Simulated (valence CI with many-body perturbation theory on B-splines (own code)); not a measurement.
# Which ion has this spectrum?

A relativistic CI+MBPT calculation for an atom or ion with 73 electrons gives these levels (cm⁻¹):

```
   J  Parity       E     g
 5/2    even       0  1.24
 5/2    even  248762  1.33
 7/2    even  277650  1.18
 3/2    even  281655  1.13
11/2    even  285019  1.10
 9/2    even  296255  1.13
 5/2    even  304955  1.12
 1/2    even  315029  1.72
 7/2    even  315153  1.06
 3/2    even  360270  0.81
 5/2    even  523302  1.35
 7/2    even  546463  1.21
11/2    even  551254  1.10
 9/2    even  554370  1.15
```

The energies are calculated, and their last digits are not significant.

Which is it?
A. Ds37+
B. Cn39+
C. Mt36+
D. Rg38+

A. Ds37+, ground level (5d3/2^4 5d5/2) J=5/2.

Cost: the run behind this took 5 min of wall time on one thread of Arm Neoverse V1. The host was shared, so the time is rough.
